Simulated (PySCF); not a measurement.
Someone meant to run PySCF with CAMB3LYP/6-31G on CH$_{8}$AlNO$_{2}$Si, singlet, geometry from GFN2-xTB (such geometries of metal compounds can be far from the true shape).

The PySCF input:
```python
from pyscf import gto, scf, dft

mol = gto.M(
    atom='''
Si   -1.74573011   -0.45007810    1.12838094
N    -0.71984261    0.20077478   -0.10578640
C    -1.38723296    1.01256339   -1.11389567
Al    1.08045469   -0.03941543   -0.23246057
O     1.93762332   -0.91822223    0.87101772
O     1.81943847    0.67399850   -1.51800266
H    -2.40788351    0.65250071    1.84595510
H    -0.91428047   -1.24252592    2.03309200
H    -2.78872952   -1.27994758    0.50224710
H    -0.66726113    1.36856473   -1.84780286
H    -2.15481257    0.43331322   -1.63570865
H    -1.87291520    1.88032754   -0.65758064
H     1.96151137   -1.43595428    1.66132790
H     2.54448302    0.91020157   -2.07711715
''',
    basis='6-31g',
    verbose=4,
)

mf = dft.RKS(mol)
mf.xc = 'camb3lyp'
mf.omega = 0
mf.kernel()
```

The log (banner, timings and long lists left out):

```
PySCF version 2.14.0

[INPUT] verbose = 4
[INPUT] num. atoms = 14
[INPUT] num. electrons = 64
[INPUT] charge = 0
[INPUT] spin (= nelec alpha-beta = 2S) = 0
[INPUT] symmetry False subgroup None
[INPUT] Mole.unit = angstrom
[INPUT] Symbol           X                Y                Z      unit          X                Y                Z       unit  Magmom
[INPUT]  1 Si    -1.745730110000  -0.450078100000   1.128380940000 AA   -3.298951795307  -0.850524343665   2.132330940779 Bohr   0.0
[INPUT]  2 N     -0.719842610000   0.200774780000  -0.105786400000 AA   -1.360305385692   0.379409346920  -0.199907323704 Bohr   0.0
[INPUT]  3 C     -1.387232960000   1.012563390000  -1.113895670000 AA   -2.621490365370   1.913467490861  -2.104957747639 Bohr   0.0
[INPUT]  4 Al     1.080454690000  -0.039415430000  -0.232460570000 AA    2.041763454102  -0.074484367782  -0.439286812060 Bohr   0.0
[INPUT]  5 O      1.937623320000  -0.918222230000   0.871017720000 AA    3.661577407370  -1.735188536187   1.645984940443 Bohr   0.0
[INPUT]  6 O      1.819438470000   0.673998500000  -1.518002660000 AA    3.438240408798   1.273672573368  -2.868609283761 Bohr   0.0
[INPUT]  7 H     -2.407883510000   0.652500710000   1.845955100000 AA   -4.550240373756   1.233047637984   3.488349577244 Bohr   0.0
[INPUT]  8 H     -0.914280470000  -1.242525920000   2.033092000000 AA   -1.727739689339  -2.348033691473   3.841987066044 Bohr   0.0
[INPUT]  9 H     -2.788729520000  -1.279947580000   0.502247100000 AA   -5.269935028290  -2.418750380000   0.949109465857 Bohr   0.0
[INPUT] 10 H     -0.667261130000   1.368564730000  -1.847802860000 AA   -1.260940789268   2.586212523439  -3.491841337588 Bohr   0.0
[INPUT] 11 H     -2.154812570000   0.433313220000  -1.635708650000 AA   -4.072005607070   0.818843311953  -3.091041368082 Bohr   0.0
[INPUT] 12 H     -1.872915200000   1.880327540000  -0.657580640000 AA   -3.539296782535   3.553304075077  -1.242647314416 Bohr   0.0
[INPUT] 13 H      1.961511370000  -1.435954280000   1.661327900000 AA    3.706719279520  -2.713560316597   3.139454734099 Bohr   0.0
[INPUT] 14 H      2.544483020000   0.910201570000  -2.077117150000 AA    4.808376036406   1.720031685449  -3.925182542137 Bohr   0.0

nuclear repulsion = 368.896490783983
number of shells = 50
number of NR pGTOs = 212
number of NR cGTOs = 78
basis = 6-31g
ecp = {}

******** <class 'pyscf.dft.rks.RKS'> ********
method = RKS
initial guess = minao
damping factor = 0
level_shift factor = 0
DIIS = <class 'pyscf.scf.diis.CDIIS'>
diis_start_cycle = 1
diis_space = 8
diis_damp = 0
SCF conv_tol = 1e-09
SCF conv_tol_grad = None
SCF max_cycles = 50
direct_scf = True
direct_scf_tol = 1e-13
XC library pyscf.dft.libxc version 7.1.2
    S. Lehtola, C. Steigemann, M. J. T. Oliveira, and M. A. L. Marques,  SoftwareX 7, 1–5 (2018)
XC functionals = camb3lyp
    T. Yanai, D. P. Tew, and N. C. Handy,  Chem. Phys. Lett. 393, 51 (2004)
radial grids:
    Treutler-Ahlrichs [JCP 102, 346 (1995); DOI:10.1063/1.469408] (M4) radial grids

becke partition: Becke, JCP 88, 2547 (1988); DOI:10.1063/1.454033
pruning grids: <function nwchem_prune>
grids dens level: 3
symmetrized grids: False
atomic radii adjust function: <function treutler_atomic_radii_adjust>
small_rho_cutoff = 0
Set gradient conv threshold to 3.16228e-05
Initial guess from minao.
tot grids = 173008
init E= -807.208491051102
  HOMO = -0.453118519109385  LUMO = -0.182633440164705  gap/eV = 7.36027
cycle= 1 E= -806.789722257473  delta_E= 0.419  |g|= 1.42  |ddm|= 3.48
  HOMO = -0.257365115106881  LUMO = 0.0584063416029164  gap/eV = 8.59258
cycle= 2 E= -806.930690604403  delta_E= -0.141  |g|= 1.16  |ddm|= 1.74
  HOMO = -0.405254476791226  LUMO = 0.0104713854861147  gap/eV = 11.31248
cycle= 3 E= -807.200621358811  delta_E= -0.27  |g|= 0.0439  |ddm|= 0.832
  HOMO = -0.396257966418859  LUMO = 0.0135423183975267  gap/eV = 11.15123
cycle= 4 E= -807.201038987935  delta_E= -0.000418  |g|= 0.0253  |ddm|= 0.0677
  HOMO = -0.401225573201095  LUMO = 0.0132536925905686  gap/eV = 11.27856
cycle= 5 E= -807.201184670628  delta_E= -0.000146  |g|= 0.00277  |ddm|= 0.0226
  HOMO = -0.400281648525987  LUMO = 0.013429720444597  gap/eV = 11.25766
cycle= 6 E= -807.201186899633  delta_E= -2.23e-06  |g|= 0.00082  |ddm|= 0.00381
  HOMO = -0.400378094660424  LUMO = 0.0134140556195101  gap/eV = 11.25986
cycle= 7 E= -807.201187119693  delta_E= -2.2e-07  |g|= 0.000132  |ddm|= 0.00103
  HOMO = -0.400385023064319  LUMO = 0.0134008145720828  gap/eV = 11.25969
cycle= 8 E= -807.201187131327  delta_E= -1.16e-08  |g|= 2.42e-05  |ddm|= 0.00029
  HOMO = -0.400380823557345  LUMO = 0.0134020091163982  gap/eV = 11.25960
cycle= 9 E= -807.201187131671  delta_E= -3.44e-10  |g|= 1.18e-05  |ddm|= 5.42e-05
  HOMO = -0.400380707186436  LUMO = 0.013401960117748  gap/eV = 11.25960
Extra cycle  E= -807.20118713169  delta_E= -1.89e-11  |g|= 9.11e-06  |ddm|= 1.6e-05
converged SCF energy = -807.20118713169
```

Question: Diagnose this run.

Answer: mf.omega = 0 was set on a range-separated functional. The run ends without an error, but with the wrong result: -807.20119 Eh against -779.91833 Eh for the correct input (-27.28 Eh). Mend: drop the line.
```diff
 mf.xc = 'camb3lyp'
-mf.omega = 0
 mf.kernel()
```
